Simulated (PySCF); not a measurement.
Predicted microwave data (CAM-B3LYP/def2-SVPD in PySCF (dipole) on a GFN2-xTB geometry, gas phase) for one isomer of C4H7ClSi:

```
Rotational constants : A = 3578, B = 1327, C = 1015 MHz
Dipole components    : |μa| = 0.16 D, |μb| = 1.41 D, |μc| = 0.18 D
Inertial defect      : -24.15 u·Å²
κ                    : -0.76
```

Question: Which candidate fits, each taken in the one conformer that was computed?
A. `Cl[C@H]1C=CC[SiH2]1`
B. `C=C1C[SiH](Cl)C1`
C. `[Cl:1][SiH2:2][C@H:3]1[CH:4]=[CH:5][CH2:6]1` with Cl1–Si2–C3–C4 -170°
D. `[SiH3:1][CH2:2][C@@H:3]1[CH:4]=[C:5]1[Cl:6]` with Si1–C2–C3–C4 145°

Answer: D. It is [SiH3]C[C@@H]1C=C1Cl, an asymmetric top, point group C1. The candidates at the same level (rigid rotor, commonest isotopes):

| SMILES | A (MHz) | B (MHz) | C (MHz) | μa (D) | μb (D) | μc (D) | Δ (u·Å²) | point group | rotor |
| --- | --- | --- | --- | --- | --- | --- | --- | --- | --- |
| [SiH3]C[C@@H]1C=C1Cl | 3578 | 1327 | 1015 | 0.16 | 1.41 | 0.18 | -24.15 | C1 | asymmetric top |
| C=C1C[SiH](Cl)C1 | 6522 | 1231 | 1174 | 0.78 | 0.00 | 0.62 | -57.70 | Cs | near-prolate asymmetric top |
| Cl[SiH2][C@H]1C=CC1 | 6246 | 1238 | 1106 | 1.62 | 0.37 | 0.07 | -32.45 | C1 | near-prolate asymmetric top |
| Cl[C@H]1C=CC[SiH2]1 | 3785 | 1858 | 1421 | 2.33 | 0.13 | 0.63 | -49.84 | C1 | asymmetric top |

`Cl[SiH2][C@H]1C=CC1` has A 75 % too high; `Cl[C@H]1C=CC[SiH2]1` has B 40 % too high; `C=C1C[SiH](Cl)C1` has A 82 % too high. No structure here is proved a minimum.

Timing: 4 timed runs behind this (TDDFT CAM-B3LYP/def2-SVPD; inputs of 13 atoms) took 40 to 98 s of wall time each, on one thread of Intel Xeon at 2.5 GHz or Intel Xeon at 2.7 GHz. The hosts were shared with other jobs.
